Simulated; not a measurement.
Harmonic frequencies (cm⁻¹) at PBE0-D4/def2-TZVP from the program: 178, 606, 732, 796, 1040, 2706.

Which molecule is it?
A. `OB(S)Cl`
B. `FB(Br)Br`
C. `CBI`
D. `BrBBr`

D.

Wall-clock times of runs on species here: PBE0-D4/def2-TZVP vibrational analysis (4 runs), 14 to 72 s each. They ran on 2 to 4 threads of Arm Neoverse V1 or Intel Xeon 6975P-C (where recorded). Some shared hosts; development build.
